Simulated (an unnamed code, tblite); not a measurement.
Spin states of [Ni(dmso-O)(H2O)5]2+ (C₂H₁₆NiO₆S²⁺), formally d⁸, each relaxed with PBE-D4/def2-SVP in the unnamed code. Electronic energies in the gas phase.

The xTB rows come from tblite. B3LYP takes the VWN-RPA correlation. In the singlet geometry the species has come apart into loosely held pieces.

Singlet geometry:

Cartesian coordinates in Å:
```
Ni -0.460 -0.763 0.611
O 1.181 -0.100 0.085
S 1.281 0.787 -1.261
C 2.446 -0.153 -2.270
C 2.300 2.167 -0.704
H 2.674 0.453 -3.171
H 3.363 -0.362 -1.686
H 1.932 -1.084 -2.574
H 3.230 1.780 -0.246
H 1.679 2.713 0.033
H 2.516 2.808 -1.583
O -2.011 -1.625 1.285
H -2.725 -2.073 0.653
H -2.441 -1.329 2.111
O -1.268 0.924 0.448
H -0.865 1.738 0.943
H -2.240 0.951 0.552
O 0.396 -2.463 0.643
H 0.096 -3.076 1.347
H 1.375 -2.396 0.697
O -0.185 3.002 1.483
H 0.119 3.070 2.411
H -0.575 3.877 1.279
O -3.616 -2.731 -0.293
H -3.683 -3.707 -0.295
H -4.517 -2.409 -0.499
```

Triplet geometry:

```xyz
26

Ni   -0.590   -1.042   -0.330
O     0.006    0.560    0.726
S     1.373    1.307    0.405
C     1.869    1.973    2.011
C     0.881    2.824   -0.453
H     2.759    2.615    1.856
H     1.028    2.550    2.443
H     2.138    1.113    2.653
H     0.134    3.371    0.154
H     0.463    2.502   -1.425
H     1.787    3.441   -0.621
O    -1.401   -2.776   -1.168
H    -0.757   -3.408   -1.548
H    -2.225   -2.892   -1.681
O    -0.504    0.048   -2.114
H    -1.368    0.498   -2.232
H    -0.297   -0.347   -2.986
O    -0.554   -2.111    1.449
H    -1.158   -2.868    1.592
H    -0.535   -1.606    2.287
O    -2.405   -0.028   -0.116
H    -2.164    0.713    0.485
H    -3.271   -0.365    0.191
O     1.227   -2.002   -0.658
H     1.538   -2.462    0.149
H     2.024   -1.608   -1.067
```

Run but left out: HF/def2-SVP, MP2/def2-SVP (singlet: restricted singlet, unstable towards broken spin symmetry).

Only these spin states were relaxed. The singlet has fallen apart into loose fragments. The triplet has other bonds than the singlet, so the gap mixes isomer and spin.

(1) Estimate which spin state lies lowest at each of these levels, and by how much: GFN1-xTB; GFN2-xTB; PBE-D4/def2-TZVP; BLYP-D4/def2-TZVP; r2SCAN-D4/def2-TZVP; B3LYP-D4/def2-TZVP; PBE0-D4/def2-TZVP.

## Answers

(1) 
| level | triplet − singlet (kcal/mol) | lowest of these | remarks |
| --- | --- | --- | --- |
| GFN1-xTB | -3.2 | triplet | – |
| GFN2-xTB | -6.4 | triplet | – |
| PBE-D4/def2-TZVP | -4.1 | triplet | restricted SCF unstable in HF (singlet) |
| BLYP-D4/def2-TZVP | -4.7 | triplet | restricted SCF unstable in HF (singlet) |
| r2SCAN-D4/def2-TZVP | -23.3 | triplet | restricted SCF unstable in HF (singlet) |
| B3LYP-D4/def2-TZVP | -19.0 | triplet | restricted SCF unstable in HF (singlet) |
| PBE0-D4/def2-TZVP | -23.7 | triplet | restricted SCF unstable in HF (singlet) |

Change of the triplet − singlet gap on mixing in exact exchange, in kcal/mol: PBE to PBE0 (25 % exact exchange) -19.6; BLYP to B3LYP (20 % exact exchange) -14.2. The xTB methods have no spin-polarisation term.

Wall times with 26 atoms in the input: PBE-D4/def2-TZVP single point in the unnamed code (2 runs), 13 to 18 s each on 4 threads; BLYP-D4/def2-TZVP single point in the unnamed code (2 runs), 14 to 24 s each on 4 threads; r2SCAN-D4/def2-TZVP single point in the unnamed code (2 runs), 23 to 47 s each on 4 threads; PBE0-D4/def2-TZVP single point in the unnamed code (2 runs), 31 to 89 s each on 4 threads; B3LYP-D4/def2-TZVP single point in the unnamed code (2 runs), 30 to 97 s each on 4 threads; PBE-D4/def2-SVP relaxation in the unnamed code (2 runs), 83 s to 3.1 min each on 4 threads. They ran on Arm Neoverse V1. Each time covers all that its run computed. The hosts were shared with other jobs. The unnamed code was a development build.
